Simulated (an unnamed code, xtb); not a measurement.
One start, two levels: MoF3Cl3, start shape: trigonal prismatic.

```xyz
7

Mo    -0.0388    -0.0821    -0.0865
Cl     0.3747     2.4174    -0.2318
Cl    -1.0487     0.5897     2.1425
Cl     2.1013     0.0182     1.2737
F     -0.5461     0.1803    -2.0986
F     -1.7194    -1.3262    -0.1416
F      0.8770    -1.7973    -0.8577
```
Charge 0, spin multiplicity 1.

With GFN2-xTB as run in xtb the first stationary point (first-order saddle, 74i cm⁻¹; C3v, trigonal prismatic, probably held by the symmetry of the start) lies 41.8 kcal/mol below the start; after following the imaginary mode down by a further 16.0 kcal/mol, the intended bonds are there, in a shape that is octahedral, trans Cl/F, Cl/F, Cl/F; point group C3v.

**Question.** What does B3LYP (VWN5)-D3(BJ)/def2-TZVP with def2 ECPs, restricted as run in the unnamed code give from the same start?

**Answer.** The same connectivity: the first stationary point (first-order saddle, 70i cm⁻¹; C3v, trigonal prismatic, probably held by the symmetry of the start) lies 74.6 kcal/mol below the start; after following the imaginary mode down by a further 10.9 kcal/mol, the intended bonds are there, in a shape that is octahedral, trans Cl/F, Cl/F, Cl/F; point group C3v.
Distances (Å): Mo1–Cl2 2.273, Mo1–Cl3 2.273, Mo1–Cl4 2.273, Mo1–F5 1.853, Mo1–F6 1.853, Mo1–F7 1.853; angles (°): Cl2–Mo1–Cl3 93.0, Cl2–Mo1–Cl4 93.0, Cl2–Mo1–F5 89.8, Cl2–Mo1–F6 175.9, Cl2–Mo1–F7 89.8, Cl3–Mo1–Cl4 93.0, Cl3–Mo1–F5 89.8, Cl3–Mo1–F6 89.8, Cl3–Mo1–F7 175.9, Cl4–Mo1–F5 175.9, Cl4–Mo1–F6 89.8, Cl4–Mo1–F7 89.8, F5–Mo1–F6 87.2, F5–Mo1–F7 87.2 (the first ones only). B3LYP (VWN5)-D3(BJ): Another start of this set ends 1.19 kcal/mol lower at this level (octahedral, trans Cl/Cl, Cl/F, F/F; that end against this one: sorted bond angles differing by up to 91°; C2v). Bonds are judged by distance (1.2 times the sum of covalent radii, 1.32 for bridging hydrogen, 1.5 where pieces are held stiffly; atoms across a flat four-ring of two O, N, S or halogen bridges, and doubly bridged s-block atoms, are not joined).
